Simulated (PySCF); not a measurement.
# Finite-field polarisability of Mn(2+) (manganese, charge +2)

[Ar] 3d5, high-spin 6S determinant. Computed with PySCF 2.14 in def2-TZVPPD (6s6p4d2f1g, 67 functions), with the non-relativistic Hamiltonian (point nucleus). Frozen: [Ar]. Energy changes in a uniform field (μhartree):

```tsv
axis	F (au)	HF	MP2	CCSD	CCSD(T)
x	0.0085	-99.723	-104.347	-104.828	-105.190
x	0.017	-399.098	-417.644	-419.578	-421.032
```

Derive α along x at CCSD(T) from the two fields.

With ΔE = −αF²/2 − γF⁴/24, α = −(16 ΔE(F) − ΔE(2F))/(6F²) = 2.911 bohr³.

And the mean polarisability at each level?

HF 2.760, MP2 2.888, CCSD 2.901, CCSD(T) 2.911 bohr³.
